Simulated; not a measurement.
The einsteinium ion Es+, configuration [Rn] 5f11 7s1. Method: scalar-relativistic Kohn-Sham, r2SCAN, spin-polarised, spherical densities, finite nucleus; open shells are filled with parallel spins first (spin-orbit coupling, left out, can overturn this in heavy ions); meta-GGA in the generalised Kohn-Sham scheme; Fermi nuclear charge, rms radius 5.85 fm (estimated from 0.836 A^(1/3) + 0.57 fm); hard spherical wall at 1.5 bohr; computed with a radial shooting solver on a logarithmic mesh with Libxc functionals.

Normalised radial functions P(r) = r R(r), r in bohr:

| r | 6s down | 5f down | 6d up |
|---|---|---|---|
| 0.00181 | 0.1737 | 0.0000 | 0.0002 |
| 0.002041 | 0.1828 | 0.0000 | 0.0003 |
| 0.002319 | 0.1921 | 0.0000 | 0.0004 |
| 0.002636 | 0.2005 | 0.0000 | 0.0005 |
| 0.002996 | 0.2078 | 0.0000 | 0.0007 |
| 0.003405 | 0.2134 | 0.0000 | 0.0010 |
| 0.00387 | 0.2169 | 0.0000 | 0.0014 |
| 0.004398 | 0.2176 | 0.0000 | 0.0020 |
| 0.004959 | 0.2151 | 0.0000 | 0.0027 |
| 0.005636 | 0.2083 | 0.0000 | 0.0038 |
| 0.006406 | 0.1966 | 0.0001 | 0.0053 |
| 0.007281 | 0.1791 | 0.0001 | 0.0073 |
| 0.008275 | 0.1551 | 0.0001 | 0.0101 |
| 0.009405 | 0.1240 | 0.0002 | 0.0139 |
| 0.01069 | 0.0854 | 0.0003 | 0.0190 |
| 0.01205 | 0.0425 | 0.0005 | 0.0255 |
| 0.0137 | -0.0098 | 0.0008 | 0.0347 |
| 0.01557 | -0.0675 | 0.0012 | 0.0469 |
| 0.01769 | -0.1283 | 0.0019 | 0.0628 |
| 0.02011 | -0.1887 | 0.0030 | 0.0835 |
| 0.02286 | -0.2441 | 0.0046 | 0.1099 |
| 0.02598 | -0.2885 | 0.0071 | 0.1430 |
| 0.02929 | -0.3143 | 0.0105 | 0.1807 |
| 0.03329 | -0.3184 | 0.0158 | 0.2284 |
| 0.03783 | -0.2921 | 0.0235 | 0.2837 |
| 0.043 | -0.2314 | 0.0347 | 0.3448 |
| 0.04887 | -0.1359 | 0.0503 | 0.4087 |
| 0.05555 | -0.0108 | 0.0720 | 0.4701 |
| 0.06313 | 0.1320 | 0.1013 | 0.5214 |
| 0.07118 | 0.2646 | 0.1371 | 0.5514 |
| 0.0809 | 0.3808 | 0.1855 | 0.5531 |
| 0.09195 | 0.4437 | 0.2451 | 0.5115 |
| 0.1045 | 0.4288 | 0.3155 | 0.4168 |
| 0.1188 | 0.3227 | 0.3940 | 0.2644 |
| 0.135 | 0.1309 | 0.4759 | 0.0593 |
| 0.1534 | -0.1171 | 0.5533 | -0.1810 |
| 0.173 | -0.3544 | 0.6123 | -0.4109 |
| 0.1966 | -0.5492 | 0.6488 | -0.6206 |
| 0.2235 | -0.6203 | 0.6448 | -0.7463 |
| 0.254 | -0.5257 | 0.5879 | -0.7446 |
| 0.2887 | -0.2655 | 0.4703 | -0.5905 |
| 0.3281 | 0.1084 | 0.2910 | -0.2890 |
| 0.3729 | 0.5004 | 0.0577 | 0.1175 |
| 0.4204 | 0.7816 | -0.1960 | 0.5260 |
| 0.4778 | 0.8919 | -0.4817 | 0.8944 |
| 0.5431 | 0.7524 | -0.7552 | 1.0913 |
| 0.6172 | 0.3748 | -0.9885 | 1.0354 |
| 0.7015 | -0.1609 | -1.1582 | 0.6972 |
| 0.7973 | -0.7275 | -1.2489 | 0.1203 |
| 0.9062 | -1.1825 | -1.2496 | -0.5674 |
| 1.022 | -1.3904 | -1.1532 | -1.1244 |
| 1.161 | -1.2856 | -0.9227 | -1.3638 |
| 1.32 | -0.8015 | -0.5360 | -0.9914 |
| 1.5 | 0.0000 | 0.0000 | 0.0000 |

6s down: eigenvalue 100.22 eV, 5 radial nodes at r = 0.0134, 0.0561, 0.145, 0.317, 0.677 bohr, <r> = 0.944 bohr, 90 % of the charge inside 1.25 bohr. 5f down: eigenvalue 134.33 eV, 1 radial node at r = 0.384 bohr, <r> = 0.845 bohr, 90 % of the charge inside 1.17 bohr. 6d up (empty): eigenvalue 277.42 eV, 3 radial nodes at r = 0.140, 0.360, 0.816 bohr, <r> = 0.915 bohr, 90 % of the charge inside 1.29 bohr.

Cost: the calculation behind this needed 0.39 s on one thread (processor not recorded).
